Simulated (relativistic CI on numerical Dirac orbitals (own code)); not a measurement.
Crystal-field levels of Db³⁺, 6d2

Calculated by Dirac-Coulomb-Breit CI, orbitals from a KLI potential per configuration, model QED, valence Slater integrals scaled by 0.65, one configuration in a parametric crystal field (own radial code).

Field parameters in Wybourne normalisation: Oh B⁴₀ = 21Dq, B⁴₄ = √(5/14) B⁴₀. The field is a parameter set, without covalency.

S is read from ⟨S²⟩ = S(S + 1).

Levels (cm⁻¹, degeneracy): 0 (2), 307 (3), 5692 (3), 5868 (1), 10327 (3), 10678 (2), 20296 (1), 34061 (1), 34893 (3), 36118 (3), 36321 (2), 39308 (1).

Which field gives this pattern?
A. Oh, 10Dq = 7850 cm⁻¹
B. Oh, 10Dq = 14100 cm⁻¹
C. Oh, 10Dq = 39200 cm⁻¹
D. Oh, 10Dq = 32900 cm⁻¹

D. Oh, 10Dq = 32900 cm⁻¹, ground level with S = 0.94.
